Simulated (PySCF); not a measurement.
Geometry:
```
atom   x (Å)   y (Å)   z (Å)
 Cu1   0.002   0.000   1.629
  C2  -0.021   0.002   3.438
  O3  -0.039   0.008   4.568
  N4   0.026  -0.006  -0.201
 Si5   0.047   1.524  -1.004
 Si6  -0.007  -1.544  -0.987
  H7   1.245   1.707  -1.890
  H8   0.083   2.623   0.020
  H9  -1.165   1.759  -1.859
 H10  -1.218  -1.738  -1.855
 H11  -0.029  -2.632   0.049
 H12   1.192  -1.786  -1.858
```

[PySCF 2.14: PBE0-D3(BJ)/def2-SVP geometry; NMR shieldings at B3LYP/pcSseg-1 (pcSseg-2 on Cu)/GIAO; non-relativistic Hamiltonian; gas phase; single conformer; fast rotation and ring inversion assumed for equivalent nuclei]

Shifts are taken against calculated references (same method and geometry level): $^{13}$C and $^{1}$H and $^{29}$Si vs TMS; $^{17}$O vs H2O; $^{15}$N vs NH3.

```json
{"atoms": "N4", "nucleus": "$^{15}$N", "count": "1", "δ (ppm)": "22.5"}
{"atoms": "O3", "nucleus": "$^{17}$O", "count": "1", "δ (ppm)": "384.1"}
{"atoms": "C2", "nucleus": "$^{13}$C", "count": "1", "δ (ppm)": "?"}
{"atoms": "Si5/Si6", "nucleus": "$^{29}$Si", "count": "2", "δ (ppm)": "?"}
{"atoms": "H7/H8/H9/H10/H11/H12", "nucleus": "$^{1}$H", "count": "6", "δ (ppm)": "4.84"}
```

Complete the table.

## Answers


- C2: 177.1 ppm, carbon bonded to Cu, O
- Si5/Si6: -62.6 ppm, silicon bonded to N, 3 H

Shifts are as computed, not scaled to solution data. Of 1309 compounds with measured shifts, 239 miss one by over three times the rms of a fit or turn the order of signals round; such compounds aren't used in these exercises. Unscaled 17O shifts of doubly bonded oxygen tend to come out too high, by tens of ppm or more. Experimental scales use liquid or dissolved standards, which lie at an offset from isolated NH3 (liquid NH3: subtract about 20 ppm) and H2O (liquid H2O: subtract about 36 ppm).

Run time: the B3LYP/pcSseg-1 Cu:pcSseg-2 NMR shielding run behind this (12 atoms in its input) needed 30 s of wall time on one thread of Arm Neoverse V1, with a peak memory of 1.1 GiB. The host was shared with other jobs.
